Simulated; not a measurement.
Ac60+, 29 electrons, occupied as [Ar] 3d10 4s1.

Method: non-relativistic Kohn-Sham, LDA (Slater exchange, Perdew-Wang correlation), spin-unpolarised, spherical densities, point nucleus; relativity is left out, which matters for an element this heavy; computed with a radial shooting solver on a logarithmic mesh with Libxc functionals.

Energy parts (eV):
part                       energy
total                  -563813.72
kinetic                 563731.37
electron-nucleus      -1211017.42
Hartree                  90634.61
exchange-correlation     -7162.28

Orbitals (lengths in bohr, moments of r in powers of bohr; <r^-3> diverges for s and p1/2):
1s: occ. 2; eigenvalue (eV) -97283.33; <r> 0.01700
2s: occ. 2; eigenvalue (eV) -19639.42; <r> 0.07107
2p: occ. 6; eigenvalue (eV) -19117.56; <r^-3> 25480; <r> 0.05992
3s: occ. 2; eigenvalue (eV) -7306.728; <r> 0.1735
3p: occ. 6; eigenvalue (eV) -7064.190; <r^-3> 6041; <r> 0.1642
3d: occ. 10; eigenvalue (eV) -6621.993; <r^-3> 1095; <r> 0.1420
4s: occ. 1; eigenvalue (eV) -3769.712; <r> 0.3295

The highest occupied level is 4s at -3769.7 eV. For comparison, the ionisation energy in NIST's Atomic Spectra Database is 4175 eV (semi-empirical). In exact Kohn-Sham theory the highest level is minus the ionisation energy, but local and semilocal functionals leave it too shallow, through self-interaction and a potential that decays too fast; potentials with the right tail come closer. The electron density at the nucleus is 5.069e+05 e/bohr^3. Summed over all electrons, <r^2> = 0.6487 bohr^2, which gives a Langevin (diamagnetic) susceptibility term of -0.514 x 10^-6 cm^3/mol.

Beside tabulated values, note that spin-unpolarised runs miss the spin-polarisation part of the exchange energy of open shells.

Time and hardware: the run behind this took 0.08 s (wall time) on one thread (processor not recorded).
